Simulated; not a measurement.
Species: S8+. Configuration: [He] 2s2 2p3.75 3p0.25 (fractional occupations, a model configuration). Calculated with a radial shooting solver on a logarithmic mesh with Libxc functionals: non-relativistic Kohn-Sham, PBE, spin-polarised, spherical densities, point nucleus; open shells are filled with parallel spins first.

Normalised radial functions P(r) = r R(r), r in bohr:

r         1s down   2p up
0.003129   0.3714  0.0014
0.003914   0.4589  0.0021
0.004936   0.5693  0.0034
0.006176   0.6983  0.0052
0.007726   0.8521  0.0081
0.009666   1.0335  0.0125
0.01219    1.2518  0.0194
0.01525    1.4914  0.0297
0.01908    1.7552  0.0451
0.02387    2.0345  0.0679
0.0301     2.3236  0.1029
0.03766    2.5784  0.1519
0.04712    2.7775  0.2211
0.05895    2.8837  0.3162
0.07434    2.8561  0.4481
0.093      2.6696  0.6110
0.1164     2.3239  0.8072
0.1456     1.8521  1.0260
0.1836     1.3044  1.2525
0.2297     0.8099  1.4336
0.2873     0.4252  1.5310
0.3595     0.1813  1.5026
0.4533     0.0570  1.3225
0.5672     0.0134  1.0293
0.7096     0.0021  0.6875
0.8877     0.0002  0.3809
1.119      0.0000  0.1616
1.401      0.0000  0.0523
1.752      0.0000  0.0118
2.192      0.0000  0.0017
2.765      0.0000  0.0001
3.459      0.0000  0.0000

1s down: eigenvalue -2644.3 eV, 0 radial nodes, <r> = 0.0970 bohr, 90 % of the charge inside 0.173 bohr. 2p up: eigenvalue -371.26 eV, 0 radial nodes, <r> = 0.401 bohr, 90 % of the charge inside 0.655 bohr.

Run time: the run behind this needed 0.09 s of wall time on one thread (processor not recorded).
